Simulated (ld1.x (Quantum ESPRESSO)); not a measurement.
# curium (Cm) PAW: all-electron and pseudo phase curves

- Element: Cm (Z = 96)
- Generator: ld1.x (Quantum ESPRESSO) 7.5
- Type: PAW
- Functional: PBE
- Relativity: scalar-relativistic
- Frozen core: [Xe] 4f14 5d10
- Valence charge: 18
- Reference configuration: 5f7 6s2 6p6 6d1 7s1.5 7p0 (charge +0.5)
- Partial waves: 6s (bound): rcut 1.70, rcutus 1.90 bohr; 7s (bound): rcut 1.70, rcutus 1.90 bohr; 6p (bound): rcut 2.65, rcutus 3.00 bohr; 7p (bound, empty): rcut 2.65, rcutus 3.00 bohr; 6d (bound): rcut 3.25, rcutus 3.70 bohr; 6d channel at 0.5 Ry: rcut 3.25, rcutus 3.70 bohr; 5f (bound): rcut 0.95, rcutus 1.25 bohr; 5f channel at -0.3 Ry: rcut 0.95, rcutus 1.25 bohr
- Local potential: all-electron potential smoothed inside 3.15 bohr (lloc = -1)
- Core correction: Bessel-smoothed model core inside 0.70 bohr
- Augmentation charge: GAUSS, radius 0.80 bohr

The phase is arctan(r·u′/u) with u = r·R(r), unwrapped; energies in Ry, scanned from -6 to 5 Ry. A pole is an energy at which the radial function vanishes at the test radius. The pseudo phase is shifted by a multiple of π to meet the all-electron one at the reference energy, and phase errors are pseudo minus all-electron; the curves can meet again beyond the range given. Levels narrower than the energy grid can be missing from the lists of poles.

Q: For each channel, where are the poles, and over which energies does the pseudopotential scatter like the atom?

A:

```csv
channel,radius (bohr),reference energy (Ry),"poles, all-electron","poles, pseudo",unbroken range about the reference energy with phases within 0.05 rad,phase error 1 Ry above the reference energy (rad)
s,4.02,-0.52,"0.12, 3.92","0.12, 3.66",below 1.5,-0.001
p,4.02,-0.23,"-2.12, 1.10","-2.12, 0.98, 3.42",below 1.3,-0.017
d,4.02,-0.35,"-0.10, 2.70","-0.10, 1.68",below 0.8,-0.003
f,4.02,-0.72,"-0.71, 1.74","-0.71, 1.75",below 2.9,+0.000
```

Phases in the d channel:

```tsv
E (Ry)	all-electron	pseudo
-6.00	1.467	1.466
-5.74	1.464	1.463
-5.48	1.462	1.460
-5.22	1.459	1.457
-4.96	1.456	1.454
-4.70	1.452	1.451
-4.44	1.449	1.447
-4.18	1.445	1.443
-3.92	1.440	1.438
-3.66	1.435	1.433
-3.40	1.430	1.427
-3.14	1.423	1.421
-2.88	1.416	1.413
-2.62	1.407	1.404
-2.36	1.397	1.393
-2.10	1.385	1.380
-1.84	1.369	1.364
-1.58	1.347	1.342
-1.32	1.317	1.311
-1.06	1.267	1.261
-0.80	1.161	1.154
-0.54	0.707	0.697
-0.28	-1.293	-1.294
-0.02	-1.631	-1.633
0.24	-1.761	-1.763
0.50	-1.892	-1.892
0.76	-2.130	-2.145
1.02	-2.864	-3.176
1.28	-4.003	-4.342
1.54	-4.388	-4.630
1.80	-4.533	-4.774
2.06	-4.610	-4.909
2.32	-4.660	-5.117
2.58	-4.697	-5.638
2.84	-4.728	-6.751
3.10	-4.758	-7.311
3.36	-4.788	-7.510
3.62	-4.824	-7.607
3.88	-4.871	-7.665
4.14	-4.946	-7.704
4.40	-5.099	-7.732
4.66	-5.585	-7.753
4.92	-6.942	-7.770
```

Cost: the calculation behind this took 3.2 s of wall time on one thread (processor not recorded).
